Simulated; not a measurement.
Reactions of `C#CN[SiH3]`.

Program: an electronic-structure code. Geometries: PBE0-D4/def2-TZVP. ΔE: electronic, gas phase. CCSD(T)/CBS is the MP2 limit (def2-TZVPP, def2-QZVPP) plus CCSD(T) − MP2 in def2-TZVPP, frozen cores. This one scheme is used for every species. Functionals use def2-TZVPP. def2 core potentials past Kr. For Sb, Se outer-core shells are correlated without core-valence functions, which leaves a few kJ/mol of doubt a bond. Scalar relativity is left out up to krypton. One conformer a species, not always the lowest.

| reaction | ωB97M-V (kJ/mol) | CCSD(T)/CBS(def2) (kJ/mol) |
| --- | --- | --- |
| `C#CN[SiH3]` + `[NH2][Al]([NH2])[OH]` → `[NH2][Al]([NH2])[O][SiH3]` + `C#CN` | -64 | -63 |
| `C#CN[SiH3]` + `N#CO` → `N#CO[SiH3]` + `C#CN` | -41 | -41 |
| `C#CN[SiH3]` + `CB(O)F` → `CB(F)O[SiH3]` + `C#CN` | -34 | -34 |
| `C#CN[SiH3]` + `CO[SiH](N)O` → `CO[SiH](N)O[SiH3]` + `C#CN` | -56 | -56 |
| `C#CN[SiH3]` + `O=CO` → `C#COC=O` + `N[SiH3]` | 72 | 71 |
| `C#CN[SiH3]` + `N=C[SeH]` → `[SiH3]/N=C\[SeH]` + `C#CN` | 7 | 5 |
| `C#CN[SiH3]` + `O[SiH](Cl)Cl` → `[SiH3]O[SiH](Cl)Cl` + `C#CN` | -53 | -54 |
| `C#CN[SiH3]` + `[OH][SbH2]` → `C#C[O][SbH2]` + `N[SiH3]` | 19 | 23 |

Largest T1 diagnostic: 0.016, for `O=CO`.

Wall-clock times of runs on species here: PBE0-D4/def2-TZVP vibrational analysis (15 runs), 15 s to 2.9 min each. They ran on 2 to 4 threads of various AMD EPYC and Arm Neoverse processors (where recorded). Some shared hosts; development build.
